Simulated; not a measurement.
Correlation energies of C₂H₆Cl₂HfSe₂ (`C[Se][Hf]([Cl])([Cl])[Se]C`) by basis set

```
atom    x (Å)    y (Å)    z (Å)
  C1  -1.2120   1.5355  -1.5151
 Se2  -1.1495  -0.4336  -1.5994
 Hf3  -1.0913  -0.8419   0.9086
 Cl4  -0.9039  -3.1499   1.1731
 Cl5  -2.8636   0.2391   1.9684
 Se6   1.0150   0.3354   1.7067
  C7   2.2887  -0.7049   0.6184
  H8  -0.3540   1.9110  -0.9614
  H9  -1.1745   1.8834  -2.5455
 H10  -2.1410   1.8599  -1.0519
 H11   2.3088  -1.7382   0.9563
 H12   3.2635  -0.2475   0.7745
 H13   2.0137  -0.6483  -0.4327
```

Total charge 0; spin multiplicity 1. Correlated methods include outer-core shells of Hf, Se, which these sets cover unevenly. Scalar relativity is left out up to krypton. Hf: def2 effective core potential. The geometry is a stationary point of PBE0-D4/def2-TZVP. It is one conformer, not always the lowest. Frozen core, restricted reference.

```json
{"basis": "def2-SVP", "HF (Eh)": "-5844.70537", "MP2 corr.": "-1.25164"}
{"basis": "def2-TZVPP", "HF (Eh)": "-5845.72256", "MP2 corr.": "-1.60372"}
{"basis": "def2-QZVPP", "HF (Eh)": "-5845.84633", "MP2 corr.": "-2.31934"}
```

(1) Estimate the CCSD correlation energy and the (T) correction in each basis where they were run (hartree).

Results:

(1) 
```tsv
basis	CCSD corr.	(T)
def2-SVP	-1.29594	-0.04273
def2-TZVPP	-1.65023	-0.07425
```

Wall-clock times of runs on this molecule (13 atoms): PBE0-D4/def2-SVP single point, 4.7 s on 4 threads; PBE0-D4/def2-TZVP vibrational analysis, 2.3 min on one NVIDIA H100 GPU, with 4 threads. The processor was AMD EPYC 7R13. The hosts and some GPUs were shared with other jobs. The program was a development build.
